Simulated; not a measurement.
Problem. Numerical settings for the thorium ion Th+, [Rn] 6d1 7s2. Method: Dirac Kohn-Sham, LDA (Slater exchange, Perdew-Wang correlation), spin-unpolarised, spherical densities, finite nucleus; open shells are shared between the two j in proportion to 2j + 1; Fermi nuclear charge, rms radius 5.7848 fm; computed with a radial shooting solver on a logarithmic mesh with Libxc functionals. The defaults (mesh step 0.008 in ln r, mesh end at 40 bohr or more with all orbitals vanishing there, Anderson mixing 0.5 over 9 steps, residual threshold near 1e-9 with the energy settled to 1e-9 hartree or 1e-11 of itself, here a cap of 68 iterations) give E = -26508.462 hartree and 6d5/2 at -9.415 eV in 14 iterations. Times are rough (one thread of a shared host). One setting is changed at a time: mesh step in ln r 0.08; mesh step in ln r 0.003; mesh step in ln r 0.03; mesh end (bohr) 2; mesh end (bohr) 1; residual threshold 0.01; residual threshold 0.1; mixing 0.2; linear mixing, mixing 0.05; linear mixing, mixing 1; mixing history 2; iteration cap 2. Which runs fail to converge, and which converge to a wrong energy?

Solution. Not converged within the cap: mesh step in ln r 0.08; linear mixing, mixing 0.05; linear mixing, mixing 1; iteration cap 2. Settled on a wrong energy, with an occupied level pushed above zero by the early mesh end: mesh end (bohr) 2 (+34.5 hartree); mesh end (bohr) 1 (+573 hartree). Apart from these: no run marked as converged misses the energy by more than 1 mhartree.

Time and hardware: 13 timed runs behind this (6 unconverged or failed) lasted 0.03 to 3.7 s of wall time each (median 0.17 s), on one thread of Intel Xeon Platinum 8488C. The machines were shared, so the times are rough.
